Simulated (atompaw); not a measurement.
PBEsol PAW (atompaw) dataset for fluorine, scalar-relativistic all-electron reference.

The input file (atompaw 4.2.0.5):

```
F 9
GGA-PBESOL scalarrelativistic loggrid 1500 logderivrange -4 5 226
2 2 0 0 0 0
2 1 5
0 0 0
c
v
v
1
0.90 0.65 0.70 0.45
y
-1.75
n
y
2.8
n
custom polynom2 7 10 vanderbiltortho gaussian
2 0.5 troulliermartins
0.90
0.55
0.90
0.90
PWSCFOUT
UPFDX 0.0125d0 UPFXMIN -7.d0 UPFZMESH 9.d0
END
```

Command:

```bash
atompaw < F.input > F.log
```

Output (summary file):

```
[... start of the log left out ...]
   2  1      5.0000000E+00 -8.1229650E-01

 Total energy
   Total                    :     -198.89592577394521
   Valence                  :      -58.46774634761883

 PAW parameters:
       lmax =            1
         rc =   0.90119107382328778
        irc =          913
   rc_shape =   0.65356913788120807
    rc_vloc =   0.70015490241366973
    rc_core =   0.44919648447191302
   Vloc: Norm-conserving Troullier-Martins with l= 2;e=   5.0000E-01
   Projector type: improved polynomial pseudization + Vanderbilt ortho.
   Gaussian compensation charge shape with gausstol =   1.0000E-04

 Number of basis functions     4
 No.   n  nodes  l      Energy         Cp coeff         Occ
  1    2    1    0   -0.2184421E+01  0.2442184E+00  0.2000000E+01
  2  999    2    0   -0.1750000E+01 -0.1715548E-01  0.0000000E+00
  3    2    0    1   -0.8122965E+00 -0.1985464E+03  0.5000000E+01
  4  999    1    1    0.2800000E+01 -0.2866090E+02  0.0000000E+00

 Eigenvalues of overlap operator (in the basis of projectors):
    1       -1.53233107E+00
    2       -2.89097190E-01
    3        2.05326688E+00
    4        4.70119808E+09

The overlap operator has at least one negative eigenvalue!
It might be not positive definite...
Program is stopping.
This probably means that your projectors are too similar
or that your PAW basis is incomplete.
Advice: try to change your input parameters (f.i. : reference energies).
```

The run stopped because the overlap operator built from these waves and projectors is not positive definite.

The run took about 1.3 s on one core of a shared server CPU.
